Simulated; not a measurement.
Species: the bohrium ion Bh88+. Configuration: [Ar] 4s1 (not the ground configuration). All-electron calculation, scalar-relativistic Kohn-Sham, SCAN, spin-polarised, spherical densities, finite nucleus; open shells are filled with parallel spins first (spin-orbit coupling, left out, can overturn this in heavy ions); meta-GGA in the generalised Kohn-Sham scheme; Fermi nuclear charge, rms radius 5.97 fm (estimated from 0.836 A^(1/3) + 0.57 fm). Program: a radial shooting solver on a logarithmic mesh with Libxc functionals.

Unscreened Slater integrals over Kohn-Sham orbitals (eV). They are taken over the spin-up orbitals.

\begin{tabular}{lr}
integral & value \\ \hline
F0(4s,4s) & 114.31 \\
F0(4s,3p) & 138.64 \\
G1(4s,3p) & 15.376 \\
F0(4s,3s) & 140.08 \\
G0(4s,3s) & 11.702 \\
F0(4s,2p) & 161.28 \\
G1(4s,2p) & 9.4747 \\
F0(3p,3p) & 209.61 \\
F2(3p,3p) & 103.58 \\
F0(3p,3s) & 214.25 \\
G1(3p,3s) & 138.70 \\
F0(3p,2p) & 278.56 \\
F2(3p,2p) & 72.115 \\
G0(3p,2p) & 29.745 \\
G2(3p,2p) & 32.796 \\
F0(3s,3s) & 219.82 \\
F0(3s,2p) & 285.48 \\
G1(3s,2p) & 31.515 \\
F0(2p,2p) & 568.37 \\
F2(2p,2p) & 265.01 \\
\end{tabular}

Run time: the calculation behind this took 1.5 s (wall time) on one thread (processor not recorded).
